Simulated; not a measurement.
A nudged elastic band was laid between two geometries of C2H8AlN + H2 (14 atoms, charge 0, multiplicity 1).

Level of theory: RKS PBE-D4/6-31G*.

```yaml
movable_images: 5
climbing_image: yes
spring: 5.0 eV/Å²
optimiser: quadratic models (default)
start_path: through a guess of the saddle point
force_threshold: 0.05 eV/Å
iteration_limit: 60
end_points: relaxed
```

First end point:

```xyz
14
Properties=species:S:1:pos:R:3
Al 0.036 0.134 -0.460
N 1.441 -0.271 0.592
C -0.781 -1.329 -1.502
C -0.574 2.012 -0.481
H 0.570 -0.942 2.972
H 0.436 -1.144 3.686
H 1.963 0.397 1.159
H 1.872 -1.193 0.658
H -1.847 -1.459 -1.241
H -0.750 -1.117 -2.587
H -0.280 -2.299 -1.341
H 0.140 2.664 -1.016
H -1.552 2.124 -0.979
H -0.674 2.423 0.540
```

Last end point:

```xyz
14
Properties=species:S:1:pos:R:3
Al -0.550 -0.095 0.364
N 1.486 -0.345 0.892
C -0.701 -1.414 -1.125
C -0.566 1.850 -0.074
H 1.567 -0.651 1.869
H -1.194 -0.534 1.796
H 2.012 0.532 0.796
H 1.946 -1.051 0.306
H -1.745 -1.486 -1.486
H -0.088 -1.148 -2.009
H -0.415 -2.441 -0.823
H 0.090 2.107 -0.928
H -1.581 2.187 -0.358
H -0.263 2.488 0.778
```

Question: What changes between the two ends?

Answer: Bonds broken: H5–H6. Bonds formed: Al1–H6, N2–H5. C2H8AlN + H2 becomes C2H10AlN.

Question: What energy profile does the band end with?

Answer: It converged. The highest image is number 3 of 0 to 6, 0.74 eV above the first end and 1.14 eV above the last; the last end lies 0.39 eV below the first. A structure lower than the first end lies on the path between it and the top, so the climb from that side starts below the end, which may itself be a saddle point or a shallow side well. A vibrational analysis at the climbing image gives one clearly imaginary mode, 1080i cm⁻¹: a first-order saddle point. The orbitals stay closed-shell, which can raise the energy where a bond breaks towards radicals; this wasn't checked here.

```json
{"image": "0", "path coordinate (Å)": "0.00", "energy (eV)": "0.00", "H5–H6 (Å)": "0.75", "Al1–H6 (Å)": "4.36", "N2–H5 (Å)": "2.62"}
{"image": "1", "path coordinate (Å)": "1.53", "energy (eV)": "-0.01", "H5–H6 (Å)": "0.75", "Al1–H6 (Å)": "4.06", "N2–H5 (Å)": "2.68"}
{"image": "2", "path coordinate (Å)": "3.06", "energy (eV)": "0.02", "H5–H6 (Å)": "0.76", "Al1–H6 (Å)": "3.24", "N2–H5 (Å)": "2.68"}
{"image": "3", "path coordinate (Å)": "4.59", "energy (eV)": "0.74", "H5–H6 (Å)": "1.01", "Al1–H6 (Å)": "1.88", "N2–H5 (Å)": "1.43"}
{"image": "4", "path coordinate (Å)": "5.22", "energy (eV)": "-0.07", "H5–H6 (Å)": "1.75", "Al1–H6 (Å)": "1.67", "N2–H5 (Å)": "1.05"}
{"image": "5", "path coordinate (Å)": "5.84", "energy (eV)": "-0.34", "H5–H6 (Å)": "2.40", "Al1–H6 (Å)": "1.63", "N2–H5 (Å)": "1.03"}
{"image": "6", "path coordinate (Å)": "6.47", "energy (eV)": "-0.39", "H5–H6 (Å)": "2.76", "Al1–H6 (Å)": "1.63", "N2–H5 (Å)": "1.03"}
```

Question: What is the geometry of the highest image?

Answer: 
```xyz
14
Properties=species:S:1:pos:R:3
Al -0.113 -0.003 0.019
N 1.611 -0.334 0.836
C -0.711 -1.432 -1.201
C -0.582 1.907 -0.100
H 0.478 -0.572 1.679
H -0.531 -0.561 1.765
H 2.225 0.423 1.149
H 2.167 -1.169 0.630
H -1.810 -1.442 -1.315
H -0.286 -1.296 -2.213
H -0.410 -2.436 -0.853
H -0.185 2.357 -1.029
H -1.676 2.064 -0.112
H -0.179 2.494 0.744
```

Time of the run: 100 s on 2 threads of AMD EPYC 9R14 (Zen 4), with other jobs on the host, peak memory 0.17 GiB.
